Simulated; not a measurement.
```yaml
crystal:
  periodic: [false, false, false]
  atoms:
    - {symbol: W, position_ang: [0.318539, 0.310644, -1.105602]}
    - {symbol: O, position_ang: [0.193558, 0.269183, 1.101408]}
    - {symbol: C, position_ang: [-0.601780, -0.565093, 1.694301]}
    - {symbol: C, position_ang: [-0.541391, -0.478714, 3.226601]}
    - {symbol: O, position_ang: [-1.353239, -1.386204, 1.144114]}
    - {symbol: H, position_ang: [-1.332037, -1.103124, 3.682346]}
    - {symbol: H, position_ang: [-0.644465, 0.573749, 3.559355]}
    - {symbol: H, position_ang: [0.450732, -0.830242, 3.578839]}
    - {symbol: C, position_ang: [0.448945, 0.368985, -3.092793]}
    - {symbol: O, position_ang: [0.512950, 0.389856, -4.270463]}
    - {symbol: C, position_ang: [2.365881, 0.401883, -1.012356]}
    - {symbol: O, position_ang: [3.534795, 0.467782, -1.026261]}
    - {symbol: C, position_ang: [-1.747826, 0.206394, -1.271268]}
    - {symbol: O, position_ang: [-2.897719, 0.163780, -1.455288]}
    - {symbol: C, position_ang: [0.266603, 2.361621, -1.090698]}
    - {symbol: O, position_ang: [0.253872, 3.530957, -1.147703]}
    - {symbol: C, position_ang: [0.363859, -1.762480, -1.189042]}
    - {symbol: O, position_ang: [0.408724, -2.918977, -1.325479]}
basis:
  gaussian: {orbitals: def2-TZVPD, initial_orbitals: start.molden}
total_charge: -1
hamiltonian: {xc: pbe0, dispersion: d4}
scf: {omitted_lower_state_checks: [starts]}
output: {orbitals: {seedname: orbitals}}
```

The file start.molden holds the orbitals of an earlier run on this structure, at another level or in another basis.

```sh
$ dft run in.yaml --threads 4 --pin off --events-out ev --progress --plain --max-ram 6963MiB
```

Does this run fit into the memory that it is given?

No. It has 609 basis functions, and the program plans for 8 GiB where 7 GiB are given.

Time and hardware: the PBE0-D4/def2-TZVPD single point behind this (18 atoms in its input) lasted 1.6 s of wall time on 4 threads of Intel Xeon 6975P-C. The host was shared with other jobs. The program was a development build.
